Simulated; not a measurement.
## Which is lower?

The two ends of one reaction step of CH2BrF2 (charge -1), closed shell (PBE0-D4/def2-TZVPD).

A:

```
6
angstrom
F -0.6236 -1.8461 1.1901
C 0.1489 0.1795 -0.2763
F -0.5746 0.3074 -1.4345
Br 0.1104 1.9381 0.6505
H 1.1992 0.0747 -0.5558
H -0.2602 -0.6536 0.4261
```

B:

F1  (0.039, -1.624, 0.575)
C2  (-0.124, -0.476, -0.148)
F3  (-0.681, -0.839, -1.343)
Br4  (0.715, 2.749, 0.857)
H5  (0.845, -0.010, -0.321)
H6  (-0.795, 0.200, 0.380)
(Å)

Computed with an electronic-structure code (basis: def2-TZVPPD); correlated methods freeze the cores. Filled d shells of the heavier atoms are correlated. The def2 sets are not built for correlating such inner shells, so the correlated values are less sure here. B3LYP uses VWN-RPA correlation.

(1) Which structure is lower at CCSD(T), and by how much? (An estimate is asked for; the value comes from the calculation.)

No T1 diagnostic of these runs exceeds 0.013.

## Answers

(1) Computed: B, by 1.572 eV (electronic energy, against the other). By their contacts, A is a complex of CH₂BrF ([F][CH2][Br]) + F, total charge -1 and B is a complex of CH₂F₂ ([F][CH2][F]) + Br, total charge -1.

All methods give the same order:

```tsv
method	E(B) − E(A) (eV)
SPW92	-1.274
PBE-D4	-1.272
BLYP-D4	-1.269
r2SCAN-D4	-1.523
B97M-V	-1.621
PBE0-D4	-1.555
B3LYP-D4	-1.504
r2SCAN0-D4	-1.709
BHLYP-D4	-1.809
CAM-B3LYP-D4	-1.597
wB97X-V	-1.627
wB97M-V	-1.629
B2PLYP	-1.543
PBE-QIDH	-1.665
RPA on PBE	-1.465
HF	-2.361
MP2	-1.495
CCSD	-1.695
CCSD(T)	-1.572
```

Labels in which every atom is bracketed show which atoms are joined, not bond orders.

For scale, one of the runs: CCSD(T)/def2-TZVPPD, 208 basis functions, launched by `dft run in.yaml --threads 4 --pin off --events-out ev --progress --plain --max-ram 9574MiB`. Time: 88 s of wall clock on 4 CPU threads of a Oxide Virtual Turin-like; the host was shared. Peak host memory: 3.1 GiB.
